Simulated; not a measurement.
Reactions of C₂H₆ClNOSi (`N=C(O)C[SiH2]Cl`).

Calculated with an electronic-structure code (gas phase, PBE0-D4/def2-TZVP geometries, no zero-point term in ΔE). CCSD(T)/CBS adds triple-zeta CCSD(T) − MP2 to the extrapolated MP2 energy (def2 sets, frozen cores). This one scheme is used for every species. Functionals use def2-TZVPP. B3LYP here is the variant with VWN-RPA as its local correlation; programs differ in this. For Ga, Ge, Se outer-core shells are correlated without core-valence functions, which leaves a few kJ/mol of doubt a bond. Scalar relativity is left out up to krypton. One conformer a species, not always the lowest.

```tsv
reaction	CCSD(T)/CBS(def2) (kcal/mol)
`N=C(O)C[SiH2]Cl` + silanol → `[SiH3]OC[SiH2]Cl` + `N=CO`	21.9
`N=C(O)C[SiH2]Cl` + `[SH][GeH2][Cl]` → `Cl[SiH2][S][GeH2][Cl]` + `CC(=N)O`	-16.4
`N=C(O)C[SiH2]Cl` + `BO` → `BOC[SiH2]Cl` + `N=CO`	?
`N=C(O)C[SiH2]Cl` + CH₃OH → `COCC(=N)O` + `[SiH3]Cl`	18.2
`N=C(O)C[SiH2]Cl` + `N[SiH](O)O` → `O[SiH](O)N[SiH2]Cl` + `CC(=N)O`	-17.4
`N=C(O)C[SiH2]Cl` → `NC(=O)[SiH2]CCl`	?
`N=C(O)C[SiH2]Cl` + `CC=N` → `C/C=N\[SiH2]Cl` + `CC(=N)O`	-11.1
`N=C(O)C[SiH2]Cl` + `B[SeH]` → `B[Se][SiH2]Cl` + `CC(=N)O`	?
`N=C(O)C[SiH2]Cl` + `BN` → `BN[SiH2]Cl` + `CC(=N)O`	-12.1
`N=C(O)C[SiH2]Cl` + `F[CH2][GaH][SH]` → `F[CH2][GaH][SiH2]Cl` + `N=C(O)CS`	36.1
```

Task: Fill in the missing values. (Best estimate.)

Result: The calculation gave: `N=C(O)C[SiH2]Cl` + `BO` → `BOC[SiH2]Cl` + `N=CO`: +21.3 kcal/mol; `N=C(O)C[SiH2]Cl` → `NC(=O)[SiH2]CCl`: +29.6 kcal/mol; `N=C(O)C[SiH2]Cl` + `B[SeH]` → `B[Se][SiH2]Cl` + `CC(=N)O`: -13.8 kcal/mol.

Largest T1 diagnostic: 0.014, for `NC(=O)[SiH2]CCl`.

Wall times of runs on species here (5 to 13 atoms): PBE0-D4/def2-TZVPP single point (24 runs), 0.65 to 15 s each on 2 to 4 threads, plus one NVIDIA H100 GPU for 4 of the runs; PBE0-D4/def2-TZVP vibrational analysis (14 runs), 9 s to 4.7 min each on 2 to 4 threads. They ran on various AMD EPYC and Arm Neoverse processors (where recorded). Some hosts and some GPUs were shared, and the program was a development build.
